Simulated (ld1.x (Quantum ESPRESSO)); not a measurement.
# Logarithmic derivatives: lutetium, RRKJ

lutetium, norm-conserving RRKJ (Kleinman–Bylander form), made with ld1.x (Quantum ESPRESSO) 7.5 (LDA (PZ), fully relativistic). Core [Kr] 4d10, reference 4f14 5s2 5p6 5d1 6s1 6p0 (charge +1). Waves: 5p (bound): rc 1.65 bohr; 5d (bound): rc 2.85 bohr; 4f (bound): rc 1.15 bohr; 5s (bound): rc 1.70 bohr. Local part: the s channel. Core correction: a·sin(br)/r model core, default radius (core density twice the valence density). rho0 = 0.001.

Open shells are filled in proportion to 2j + 1 (rel_dist='average').

Occupied shells without a wave of their own: 6s. They enter only through the test configuration that unscreens the potential, and ld1.x also counts them in the model core charge.

The phase is arctan(r·u′/u) with u = r·R(r), unwrapped; energies in Ry, scanned from -7 to 5 Ry. A pole is an energy at which the radial function vanishes at the test radius. The pseudo phase is shifted by a multiple of π to meet the all-electron one at the reference energy, and phase errors are pseudo minus all-electron; the curves can meet again beyond the range given. Levels narrower than the energy grid can be missing from the lists of poles. n/a: not evaluated, since a narrow level or a reset projector energy made the automatic matching unsafe.

Q: For each channel, where are the poles, and over which energies does the pseudopotential scatter like the atom?

A:

```tsv
channel	radius (bohr)	reference energy (Ry)	poles, all-electron	poles, pseudo	unbroken range about the reference energy with phases within 0.05 rad	phase error 1 Ry above the reference energy (rad)
s	3.10	-4.99	0.86	0.41	n/a	n/a
p1/2	3.10	-3.20	-3.17, 1.83	-3.17, 1.44	below -0.8	-0.002
p3/2	3.10	-2.69	-2.63, 2.23	-2.63, 2.11	below -0.1	-0.001
d3/2	3.10	-0.62	-0.16, 4.30	-0.15, 4.63	below 1.2	+0.006
d5/2	3.10	-0.59	-0.09, 4.41	-0.09, 4.70	below 1.3	+0.005
f5/2	3.10	-1.28	-1.27, 2.54	-1.27, 2.54	below 4.2	-0.001
f7/2	3.10	-1.17	2.56	2.56	n/a	n/a
```

A Bessel basis up to 400 Ry misses an occupied level by 0.33 Ry, so cutoffs and ghosts were not judged. The potential misses its own reference levels by up to 0.8 eV. ld1.x takes every shell without a wave as core, so the model core holds the 6s electrons as well and exchange and correlation see them twice. This cancels in the reference configuration, but the file is broken for other ones, and its errors say nothing about a proper core correction.

Phases in the f7/2 channel:

```
E (Ry)  all-electron  pseudo
 -7.00         1.450   1.450
 -6.74         1.448   1.448
 -6.48         1.446   1.446
 -6.22         1.443   1.443
 -5.96         1.440   1.440
 -5.70         1.438   1.438
 -5.44         1.435   1.435
 -5.18         1.431   1.431
 -4.92         1.428   1.428
 -4.66         1.424   1.424
 -4.40         1.420   1.420
 -4.14         1.416   1.416
 -3.88         1.411   1.411
 -3.62         1.405   1.405
 -3.36         1.399   1.399
 -3.10         1.393   1.393
 -2.84         1.385   1.385
 -2.58         1.377   1.377
 -2.32         1.367   1.367
 -2.06         1.356   1.356
 -1.80         1.342   1.342
 -1.54         1.323   1.323
 -1.28         1.280   1.280
 -1.02        -1.824  -1.824
 -0.76        -1.867  -1.867
 -0.50        -1.907  -1.908
 -0.24        -1.961  -1.962
  0.02        -2.041  -2.043
  0.28        -2.173  -2.178
  0.54        -2.431  -2.442
  0.80        -2.983  -3.009
  1.06        -3.756  -3.781
  1.32        -4.213  -4.226
  1.58        -4.428  -4.435
  1.84        -4.547  -4.551
  2.10        -4.622  -4.625
  2.36        -4.677  -4.679
  2.62        -4.722  -4.723
  2.88        -4.761  -4.761
  3.14        -4.800  -4.798
  3.40        -4.842  -4.838
  3.66        -4.893  -4.885
  3.92        -4.962  -4.946
  4.18        -5.074  -5.037
  4.44        -5.295  -5.200
  4.70        -5.868  -5.564
  4.96        -6.856  -6.403
```

Timing: the calculation behind this needed 6.3 s on one thread (processor not recorded).
